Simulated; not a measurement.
Results of a calculation; reference values are marked as such.
Species: Np. Configuration: [Rn] 5f2.75 6d1 7s2 7p1.25 (fractional occupations, a model configuration).

Level of theory: scalar-relativistic Kohn-Sham, PBEsol, spin-unpolarised, spherical densities, point nucleus (a radial shooting solver on a logarithmic mesh with Libxc functionals).

Energy parts (hartree):
| part | energy |
|---|---|
| total | -28760.0643 |
| kinetic | 34029.3047 |
| electron-nucleus | -72967.2044 |
| Hartree | 10651.6002 |
| exchange-correlation | -473.7649 |

Orbitals (lengths in bohr, moments of r in powers of bohr; r(max) is where P^2 peaks):
orbital  occ.  eigenvalue (hartree)    r(max)      <r^2>       <r^4>   <1/r>
1s          2             -4380.555  0.007955  0.0002534   1.842e-07   125.5
2s          2             -822.7681   0.04747   0.003782  0.00002511   29.56
2p          6             -680.5401   0.04071   0.003406  0.00002318   24.48
3s          2             -208.7752    0.1345    0.02423   0.0008859   10.88
3p          6             -169.4275    0.1376    0.02612    0.001067   9.456
3d         10             -135.9870    0.1125    0.02177   0.0008251   8.763
4s          2             -53.83475    0.2992     0.1116     0.01781   4.750
4p          6             -40.99448    0.3206     0.1308     0.02493   4.162
4d         10             -28.31288    0.3235     0.1426     0.03123   3.760
4f         14             -14.94063    0.2803     0.1411     0.03536   3.418
5s          2             -12.32912    0.6200     0.4750      0.3156   2.152
5p          6              -8.32895    0.6896     0.6050      0.5214   1.853
5d         10              -4.17640    0.7777     0.8350       1.048   1.544
6s          2              -2.09689     1.306      2.227       7.053  0.9353
6p          6              -1.09947     1.550      3.337       16.43  0.7511
5f       2.75              -0.43018     1.001      2.042       8.484   1.016
7s          2              -0.23741     3.161      14.62       320.7  0.3489
6d          1              -0.20681     2.157      8.482       126.4  0.4766
7p       1.25              -0.08332     4.315      29.34        1372  0.2445

The highest occupied level is 7p at -2.267 eV. Summed over all electrons, <r^2> = 122.3 bohr^2, which gives a Langevin (diamagnetic) susceptibility term of -96.8 x 10^-6 cm^3/mol.

The run behind this took 0.18 s of wall time on one thread (processor not recorded).
